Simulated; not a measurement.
Reactions of CH5BSSi (`C[SiH]1BS1`).

Program: an electronic-structure code. Geometries: PBE0-D4/def2-TZVP. ΔE: electronic, gas phase. CCSD(T)/CBS adds triple-zeta CCSD(T) − MP2 to the extrapolated MP2 energy (def2 sets, frozen cores). This one scheme is used for every species, atoms too. Open shells (•) are unrestricted, without spin–orbit coupling. Spin–orbit coupling would lower the free atoms: a little for B, C, S, Si. For Br, Ge, Se outer-core shells are correlated without core-valence functions, so the limit isn't a true one: a few kJ/mol of doubt a bond, and 10 to 20 or more in all where bonds break to atoms. Scalar relativity is left out up to krypton. One conformer a species, not always the lowest. Close contacts that the SMILES don't draw, and that count in the energies: S···B 2.10 Å in `BC([SiH3])=S`.

Task: Order these by ΔE at CCSD(T)/CBS, lowest first. (Estimate.)
A. `C[SiH]1BS1` → B• + C• + 5 H• + S• + Si•
B. `C[SiH]1BS1` + H₂Se → `[SeH][SiH]1BS1` + CH₄
C. `C[SiH]1BS1` + `[CH3][Al]([Cl])[Br]` → `C[CH2][Al]([Cl])[Br]` + `B1[SiH2]S1`
D. `C[SiH]1BS1` → `BC([SiH3])=S`
E. `C[SiH]1BS1` + H₂ → `B1[SiH2]S1` + CH₄
F. `C[SiH]1BS1` → `B1[SiH2]S1` + `[CH2]` (triplet)
G. `C[SiH]1BS1` + `C[O][GeH]([OH])[Cl]` → `C[O][GeH]([Cl])[O]C` + `B1[SiH2]S1`
H. `C[SiH]1BS1` + BH₃ → `B[SiH]1BS1` + CH₄

Result: B (-0.74 eV), E (-0.23 eV), H (-0.06 eV), C (+0.63 eV), G (+1.04 eV), D (+2.02 eV), F (+4.98 eV), A (+32.98 eV).

Largest T1 diagnostic: 0.020, for `B[SiH]1BS1`.

Wall-clock times of runs on species here (2 to 13 atoms): PBE0-D4/def2-TZVP relaxation (14 runs), 0.15 to 84 s each on 2 to 4 threads, plus one NVIDIA H100 GPU for one of the runs; PBE0-D4/def2-TZVP vibrational analysis (13 runs), 0.15 s to 5.9 min each on 2 to 4 threads. They ran on various AMD EPYC, Arm Neoverse and Intel Xeon processors (where recorded). Some hosts and some GPUs were shared, so the times are rough. The program was a development build.
